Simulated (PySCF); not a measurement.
Exercise with solution: chemical shift, span and skew from a shielding tensor

Al(F)2(OH)(SH2) (AlF2H3OS), SMILES S.[OH][Al]([F])[F] (of its parts, which are bonded in the computed structure), neutral, multiplicity 1. Atoms are numbered in the order given.

```xyz
8

Al     0.4993     0.3509    -0.2242
F      0.0670     1.7324     0.6096
F      1.9529    -0.3328     0.2147
O     -0.1006     0.1291    -1.8098
H      0.4109     0.2572    -2.6093
S     -1.2795    -1.0895     0.7392
H     -1.9331    -0.0121     1.2319
H     -1.8723    -1.0046    -0.4763
```
Charge 0, spin multiplicity 1.

Coordinates come from a PBE0-D3(BJ)/def2-SVP optimisation. The structure was generated by enumeration; whether it is a known compound was not checked. The values are those of a single conformer.

GIAO shieldings from PBE0/pcSseg-1 (PySCF), non-relativistic, no solvent. The symmetric part of the tensor of F2 has the principal values 297.4, 320.5, 431.4 ppm. The same nucleus in CFCl3 has σ = 167.2 ppm at this level (PySCF, at its B3LYP-D3(BJ)/def2-TZVP geometry).

Task: Work out the isotropic shielding, the ¹⁹F shift against CFCl3, the span and the skew.

Result: 
σ(iso) = (σ11 + σ22 + σ33)/3 = 349.8 ppm. δ = σ(ref) − σ(iso) = 167.2 − (349.8) = -182.6 ppm.
Span Ω = σ33 − σ11 = 134.0 ppm. Skew κ = 3(σ(iso) − σ22)/Ω = 0.66. Tumbling in solution averages the tensor to δ; in a static solid the shielding alone would spread this spin-1/2 line over Ω.
